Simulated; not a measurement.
Po II, configuration [Hg] 6p3 (the NIST ground configuration). Calculated with a radial shooting solver on a logarithmic mesh with Libxc functionals: Dirac Kohn-Sham, PBE, spin-unpolarised, spherical densities, finite nucleus; open shells are shared between the two j in proportion to 2j + 1; Fermi nuclear charge, rms radius 5.5628 fm.

Radial electron density D(r) = 4 pi r^2 rho(r):

```
   r/bohr * D(r) (the largest magnitude, 159, reaches the edge; | marks zero)
  0.00128 |      *
 0.001735 |          *
 0.002352 |              *
 0.003213 |                     *
 0.004354 |                            *
 0.005901 |                                   *
 0.007998 |                                         *
  0.01084 |                                          *
  0.01469 |                                        *
  0.01991 |                                     *
  0.02698 |                                        *
  0.03657 |                                                 *
  0.04956 |                                                      *
  0.06717 |                                               *
  0.09176 |                                           *
   0.1244 |                                                   *
   0.1685 |                                            *
   0.2284 |                             *
   0.3096 |                                  *
   0.4195 |                             *
   0.5686 |              *
   0.7706 |         *
    1.044 |      *
    1.415 |  *
    1.934 | *
    2.621 |*
    3.552 *
    4.814 *
    6.524 *
    8.841 *
```

D(r) has 4 maxima, at r = 0.0103, 0.0480, 0.133, 0.338 bohr, and minima at 0.0206, 0.0847, 0.242 bohr, inside which lie 2.04, 10.97, 30.15 electrons.

Time and hardware: the run behind this took 0.19 s (wall time) on one thread (processor not recorded).
